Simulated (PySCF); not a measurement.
hexafluorodisilane (F₆Si₂), singlet, at a GFN2-xTB geometry; PySCF with MP2/STO-3G.

This input is right and runs as meant.

Input for PySCF:
```python
from pyscf import gto, scf, mp

mol = gto.M(
    atom='''
F     1.911441   -0.243364   -1.231866
Si    1.115525   -0.053407    0.123009
F     1.760754    1.235594    0.776775
F     1.613185   -1.245272    1.037911
Si   -1.115525    0.053407   -0.123009
F    -1.613185    1.245272   -1.037911
F    -1.760754   -1.235594   -0.776775
F    -1.911441    0.243364    1.231866
''',
    basis='sto-3g',
    charge=0,
    spin=0,
    verbose=4,
)

mf = scf.RHF(mol)
mf.kernel()

pt = mp.MP2(mf)
pt.kernel()
print('E(MP2) = %.10f' % pt.e_tot)
mf.analyze()
```

It converges to -1159.72916 Eh.

Edit:
```diff
     atom='''
-F     1.911441   -0.243364   -1.231866
-Si    1.115525   -0.053407    0.123009
-F     1.760754    1.235594    0.776775
-F     1.613185   -1.245272    1.037911
-Si   -1.115525    0.053407   -0.123009
-F    -1.613185    1.245272   -1.037911
-F    -1.760754   -1.235594   -0.776775
-F    -1.911441    0.243364    1.231866
+F     1.91144099   -0.24336418   -1.23186550
+Si    1.11552550   -0.05340670    0.12300950
+F     1.76075357    1.23559388    0.77677538
+F     1.61318454   -1.24527155    1.03791126
+Si   -1.11552550    0.05340670   -0.12300950
+F    -1.61318454    1.24527155   -1.03791126
+F    -1.76075357   -1.23559388   -0.77677538
+F    -1.91144099    0.24336418    1.23186550
+F    -1.91144099    0.24336418    1.23186550
 ''',
```

**Question.** What happens when this is run?

**Answer.** The line of atom 8 was pasted twice. The program stops before any SCF cycle: `RuntimeError: Electron number 91 and spin 0 are not consistent`.

Edit:
```diff
     atom='''
-F     1.911441   -0.243364   -1.231866
-Si    1.115525   -0.053407    0.123009
-F     1.760754    1.235594    0.776775
-F     1.613185   -1.245272    1.037911
-Si   -1.115525    0.053407   -0.123009
-F    -1.613185    1.245272   -1.037911
-F    -1.760754   -1.235594   -0.776775
-F    -1.911441    0.243364    1.231866
+F     1.91144099   -0.24336418   -1.23186550
+Si    1.11552550   -0.05340670    0.12300950
+F     1.76075357    1.23559388    0.77677538
+F     1.61318454   -1.24527155    1.03791126
+Si   -1.11552550    0.05340670   -0.12300950
+F    -1.61318454    1.24527155   -1.03791126
+F    -1.76075357   -1.23559388   -0.77677538
+F    -1.23491282    0.08190032    0.08022175
 ''',
```

**Question.** What does the program do after this edit?

**Answer.** Atom 8 was placed far too close to atom 5. The run ends without an error, but with the wrong result: -1068.74840 Eh against -1159.72916 Eh for the correct input (90.98 Eh). Signs: nuclear repulsion 891.37 Eh in place of 620.65 Eh; MP2 correlation energy -0.2005 Eh in place of -0.1528 Eh.

Edit:
```diff
-pt = mp.MP2(mf)
+pt = mp.MP2(mf, frozen=32)
 pt.kernel()
```

**Question.** What does the program do after this edit?

**Answer.** frozen counts orbitals, but it was given the number of core electrons, so 32 of the 41 occupied orbitals are frozen, valence ones among them. The run ends without an error, but with the wrong result: -1159.62122 Eh against -1159.72916 Eh for the correct input (67.7 kcal/mol). Signs: MP2 correlation energy -0.0448 Eh in place of -0.1528 Eh.
